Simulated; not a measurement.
All-electron atom: the zirconium ion Zr0.25+ in [Kr] 5s2 4d(up 1.25, down 0.5) (fractional occupations, a model configuration).

All-electron calculation, scalar-relativistic Kohn-Sham, PBEsol, spin-polarised, spherical densities, point nucleus. Program: a radial shooting solver on a logarithmic mesh with Libxc functionals.

Energy parts (hartree):
total: -3596.44432
kinetic: 3697.64799
electron-nucleus: -8658.87670
Hartree: 1476.53644
exchange-correlation: -111.75205

Orbitals (lengths in bohr, moments of r in powers of bohr; r(90%) holds 90 % of the orbital's charge):
orbital,occ.,eigenvalue (hartree),r(90%),<1/r>
1s up,1,-654.7110,0.0664,41.24
1s down,1,-654.7111,0.0664,41.24
2s up,1,-90.79421,0.251,9.245
2s down,1,-90.79213,0.251,9.245
2p up,3,-80.99235,0.231,9.010
2p down,3,-80.99082,0.231,9.010
3s up,1,-14.93850,0.679,3.138
3s down,1,-14.93726,0.679,3.138
3p up,3,-11.74636,0.701,2.980
3p down,3,-11.74499,0.700,2.980
3d up,5,-6.50344,0.728,2.739
3d down,5,-6.50139,0.728,2.739
4s up,1,-2.08821,1.77,1.117
4s down,1,-2.07486,1.77,1.119
4p up,3,-1.27841,2.03,0.9782
4p down,3,-1.26289,2.03,0.9807
4d up,1.25,-0.21096,3.59,0.6158
4d down,0.5,-0.19400,3.67,0.6108
5s up,1,-0.22428,5.24,0.3592
5s down,1,-0.21469,5.33,0.3527

The highest occupied level is 4d down at -5.279 eV. Spin moment in Bohr magnetons: 0.75.

Timing: the calculation behind this took 0.17 s on one thread (processor not recorded).
